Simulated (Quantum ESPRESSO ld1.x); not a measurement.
Problem. Species: the protactinium ion Pa67+. Configuration: [Ar] 3d6. Calculated with ld1.x of Quantum ESPRESSO 7.5: scalar-relativistic Kohn-Sham, LDA (Slater exchange, VWN5 correlation), spin-polarised, spherical densities, point nucleus; open shells are filled with parallel spins first. Some entries of the table are withheld. Estimate them.

| orbital | occ. | eigenvalue (eV) | <r> (bohr) | <1/r> (bohr^-1) |
|---|---|---|---|---|
| 1s up | 1 | -117853 | 0.01386 | 120.6 |
| 1s down | 1 | -117852 | 0.01386 | 120.6 |
| 2s up | 1 | -25813.3 | 0.05802 | 28.51 |
| 2s down | 1 | -25789.9 | 0.05799 | 28.53 |
| 2p up | 3 | (1) | 0.05385 | 23.91 |
| 2p down | 3 | (2) | 0.05381 | 23.93 |
| 3s up | 1 | -9650.94 | 0.1450 | 10.94 |
| 3s down | 1 | -9622.82 | 0.1452 | 10.92 |
| 3p up | 3 | -8659.81 | (3) | 9.648 |
| 3p down | 3 | -8632.49 | (4) | 9.629 |
| 3d up | 5 | -7883.37 | 0.1321 | (5) |
| 3d down | 1 | -7849.83 | 0.1324 | (6) |

Solution. 
(1) 2p up eigenvalue (eV): -22325.2
(2) 2p down eigenvalue (eV): -22304.8
(3) 3p up <r> (bohr): 0.1472
(4) 3p down <r> (bohr): 0.1474
(5) 3d up <1/r> (bohr^-1): 8.967
(6) 3d down <1/r> (bohr^-1): 8.955

The run behind this needed 0.68 s of wall time on one thread (processor not recorded).
